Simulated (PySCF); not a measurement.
Isomers of C5H10O3Si, one GFN2-xTB conformer each. Single-point energies are computed at PBE0/pcSseg-1 (PySCF, gas phase, no added dispersion term), electronic only.

```
                           SMILES  GFN2-xTB relative energy (kcal/mol)
          COC(=O)O[C@H]1CC[SiH2]1                                 20.7
          O=C1CO[C@H](CCO)[SiH2]1                                 45.8
           C/C=C(/[SiH3])OC(=O)OC                                 15.6
    C[C@@H]1COC(=O)O[C@@H]1[SiH3]                                  0.0
          CC[C@H]1OC(=O)OC[SiH2]1                                 14.2
          COC[C@H]1OCC(=O)[SiH2]1                                 49.9
CO[C@@H]1[C@@H]([SiH3])[C@H]1OC=O                                 40.4
```

Conformers: `[CH3:1][O:2][C:3](=[O:4])[O:5][C@H:6]1[CH2:7][CH2:8][SiH2:9]1` with C1–O2–C3–O4 -1°, O2–C3–O5–C6 -178°, C3–O5–C6–C7 88°, O5–C6–C7–C8 128°, C6–C7–C8–Si9 -11°, C7–C8–Si9–C6 9°, O5–C6–Si9–C8 -126°; `[O:1]=[C:2]1[CH2:3][O:4][C@H:5]([CH2:6][CH2:7][OH:8])[SiH2:9]1` with O4–C5–C6–C7 -173°, C5–C6–C7–O8 58°, C6–C7–O8–H -169°, O1–C2–C3–O4 -166°, C2–C3–O4–C5 -42°, C3–O4–C5–C6 168°, O4–C5–Si9–C2 -29°; `[CH3:1]/[CH:2]=[C:3](/[SiH3:4])[O:5][C:6](=[O:7])[O:8][CH3:9]` with C2–C3–O5–C6 174°, C3–O5–C6–O7 -1°, O5–C6–O8–C9 179°; `[CH3:1][C@@H:2]1[CH2:3][O:4][C:5](=[O:6])[O:7][C@@H:8]1[SiH3:9]` with C1–C2–C3–O4 -175°, C2–C3–O4–C5 24°, C3–O4–C5–O6 -178°, O4–C5–O7–C8 4°; `[CH3:1][CH2:2][C@H:3]1[O:4][C:5](=[O:6])[O:7][CH2:8][SiH2:9]1` with C1–C2–C3–O4 59°, C2–C3–O4–C5 63°, C3–O4–C5–O6 -137°, O4–C5–O7–C8 25°, C5–O7–C8–Si9 -58°; `[CH3:1][O:2][CH2:3][C@H:4]1[O:5][CH2:6][C:7](=[O:8])[SiH2:9]1` with C1–O2–C3–C4 174°, O2–C3–C4–O5 -149°, C3–C4–O5–C6 165°, C4–O5–C6–C7 -43°, O5–C6–C7–O8 -166°, C6–C7–Si9–C4 8°; `[CH3:1][O:2][C@@H:3]1[C@@H:4]([SiH3:5])[C@H:6]1[O:7][CH:8]=[O:9]` with C1–O2–C3–C4 154°, C4–C6–O7–C8 159°, C6–O7–C8–O9 0°.

Task: What does PBE0/pcSseg-1 give for the same structures?

Result: 
```
                           SMILES  PBE0/pcSseg-1 E (Eh)  PBE0/pcSseg-1 (kcal/mol)  GFN2-xTB (kcal/mol)  point group
    C[C@@H]1COC(=O)O[C@@H]1[SiH3]            -711.06173                       0.0                  0.0           C1
          CC[C@H]1OC(=O)OC[SiH2]1            -711.06151                       0.1                 14.2           C1
          COC(=O)O[C@H]1CC[SiH2]1            -711.05201                       6.1                 20.7           C1
           C/C=C(/[SiH3])OC(=O)OC            -711.05176                       6.3                 15.6           C1
          O=C1CO[C@H](CCO)[SiH2]1            -711.02155                      25.2                 45.8           C1
CO[C@@H]1[C@@H]([SiH3])[C@H]1OC=O            -711.01199                      31.2                 40.4           C1
          COC[C@H]1OCC(=O)[SiH2]1            -711.00608                      34.9                 49.9           C1
```

Both levels put the same isomer lowest; measured from each level's own lowest isomer, the values differ by up to 20.6 kcal/mol (O=C1CO[C@H](CCO)[SiH2]1: 45.8 against 25.2). As drawn, the lowest has a C(=O)–O unit, which the highest lacks. Neighbours under 2.5 kcal/mol apart (C[C@@H]1COC(=O)O[C@@H]1[SiH3] and CC[C@H]1OC(=O)OC[SiH2]1; COC(=O)O[C@H]1CC[SiH2]1 and C/C=C(/[SiH3])OC(=O)OC) can change places with a better method, another conformer or zero-point energy.

Task: Which frontier levels, dipoles and rotational constants go with these structures?

Result: 
```
                           SMILES  HOMO (eV, PBE0/pcSseg-1)  LUMO (eV)  dipole (D)       A, B, C (MHz)
    C[C@@H]1COC(=O)O[C@@H]1[SiH3]                     -8.05       0.26        6.47   1929, 1220, 902.8
          CC[C@H]1OC(=O)OC[SiH2]1                     -7.84       0.01        5.26   1700, 1437, 892.8
          COC(=O)O[C@H]1CC[SiH2]1                     -7.97       0.14        0.70  3865, 654.7, 611.0
           C/C=C(/[SiH3])OC(=O)OC                     -7.13      -0.08        2.00  2001, 950.1, 655.7
          O=C1CO[C@H](CCO)[SiH2]1                     -5.93      -0.86        5.31  2769, 954.5, 740.4
CO[C@@H]1[C@@H]([SiH3])[C@H]1OC=O                     -7.26      -0.04        0.90   1574, 1116, 699.5
          COC[C@H]1OCC(=O)[SiH2]1                     -6.27      -1.16        3.70  3196, 802.7, 671.1
```

Task: As an exercise, what shares would exp(−E/RT) give at 500 K from these electronic energies alone (no entropy, no degeneracies)?

Result: RT = 0.994 kcal/mol: C[C@@H]1COC(=O)O[C@@H]1[SiH3] 53.3 %, CC[C@H]1OC(=O)OC[SiH2]1 46.5 %, COC(=O)O[C@H]1CC[SiH2]1 0.1 %, C/C=C(/[SiH3])OC(=O)OC 0.1 %, O=C1CO[C@H](CCO)[SiH2]1 under 0.1 %, CO[C@@H]1[C@@H]([SiH3])[C@H]1OC=O under 0.1 %, COC[C@H]1OCC(=O)[SiH2]1 under 0.1 %.

Time and hardware: 7 timed runs behind this (PBE0/pcSseg-1 NMR shielding; inputs of 19 atoms) needed 51 s to 2.6 min of wall time each (median 75 s), on one thread of various AMD EPYC, Arm Neoverse and Intel Xeon processors. The hosts were shared with other jobs.
